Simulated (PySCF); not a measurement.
The PySCF input:
```python
from pyscf import gto, scf, dft, solvent

mol = gto.M(
    atom='''
C     0.015184   -0.052156    0.806927
C     0.003588   -0.766783   -0.607575
C    -0.019757    0.561525   -0.527661
H     0.935761   -0.000041    1.428440
H    -0.884247   -0.033956    1.460495
H    -0.045601    1.578483   -0.919078
''',
    basis='6-31+g*',
    charge=-1,
    spin=0,
    verbose=4,
)

mf = dft.RKS(mol)
mf.xc = 'pbe0'
mf = mf.PCM()
mf.with_solvent.method = 'IEF-PCM'
mf.with_solvent.eps = 4.7113
mf.with_solvent.lebedev_order = 41
mf.kernel()
mf.analyze()
```

What does this run give for the HOMO-LUMO gap, number of basis functions, nuclear repulsion energy?


```json
{
 "HOMO-LUMO gap": "5.56 eV",
 "number_of_basis_functions": "60",
 "nuclear_repulsion_energy": "56.7532 Eh"
}
```

Roughly what does it cost on one core?

about 24 core-seconds (a rough figure).
